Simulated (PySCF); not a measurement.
borohydride (BH4), SMILES [BH4-], charge -1. Heavy atoms are numbered as in [BH4-:1]. Hydrogens are named by the atom that carries them.

Geometry: ωB97X-D3(BJ)/def2-TZVPD.

All values below come from PySCF with B3LYP/def2-TZVPD.

Mulliken values depend strongly on the basis, most of all with diffuse functions as here. ESP charges are fitted to the potential on shells at 1.4 to 2.0 van der Waals radii. Atomic charges (e), one atom of each kind:

```tsv
atom	IAO	ESP fit	Mulliken	meta-Löwdin
B1 (BH4)	-0.69	-0.30	-0.62	-0.69
H on B1	-0.08	-0.18	-0.09	-0.08
```
